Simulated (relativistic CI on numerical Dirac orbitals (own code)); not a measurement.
## Md²⁺: resonant inelastic scattering at the O4,5 edge

Computed with this model: Dirac-Coulomb-Breit CI, separate exchange-only KLI orbitals for each configuration, a model potential for QED, valence Slater integrals scaled by 0.9, Kramers-Heisenberg scattering through one core-hole configuration in a parametric crystal field; configurations [Rn] 5f13 → [Xe] 4f14 5d9 5f14 6s2 6p6; 300 K; core-hole width 1 eV; summed over polarisations. Incident energies are the highest absorption maxima for each field (at most a few, so the weaker spin-orbit partner edge can be absent), on the computed scale of the free ion. Intensities are in per cent of the strongest line above 0.02 eV; levels within 1 cm⁻¹ are merged; final levels count from the ground level, the first row holds all elastic scattering, lines under 0.4 are left out and each table stops after 24 rows. The scale of the Slater integrals is a model choice and moves the terms in proportion.

Field parameters in Wybourne normalisation; cubic f-shell fields have B⁴₄ = √(5/14) B⁴₀ and B⁶₄ = −√(7/2) B⁶₀. The field is a parameter set, without covalency.

S is read from ⟨S²⟩ = S(S + 1).

Oh, B40 = -2570, B60 = 840 cm⁻¹:

```json
{"Final level (eV)": "0.000", "Degeneracy": "2", "Irrep": "Γ7", "S": "0.50", "141.1 eV": "100.6"}
{"Final level (eV)": "0.122", "Degeneracy": "4", "Irrep": "Γ8", "S": "0.50", "141.1 eV": "100.0"}
{"Final level (eV)": "0.128", "Degeneracy": "2", "Irrep": "Γ6", "S": "0.50", "141.1 eV": "21.4"}
{"Final level (eV)": "2.016", "Degeneracy": "2", "Irrep": "Γ7", "S": "0.50", "141.1 eV": "4.5"}
{"Final level (eV)": "2.102", "Degeneracy": "4", "Irrep": "Γ8", "S": "0.50", "141.1 eV": "8.3"}
```

D4h, B20 = -990, B40 = 750, B44 = -1320, B60 = -290, B64 = -540 cm⁻¹:

```tsv
Final level (eV)	Degeneracy	Irrep	S	141.1 eV
0.000	2	Γ6	0.50	534.7
0.031	2	Γ7	0.50	100.0
0.075	2	Γ6	0.50	54.0
0.103	2	Γ7	0.50	98.3
1.979	2	Γ7	0.50	21.3
2.049	2	Γ6	0.50	5.2
2.063	2	Γ7	0.50	15.3
```

For the first field the strongest loss at the lowest incident energy is the level at 0.12 eV (S = 0.50, against 0.50 in the thermal ground state).
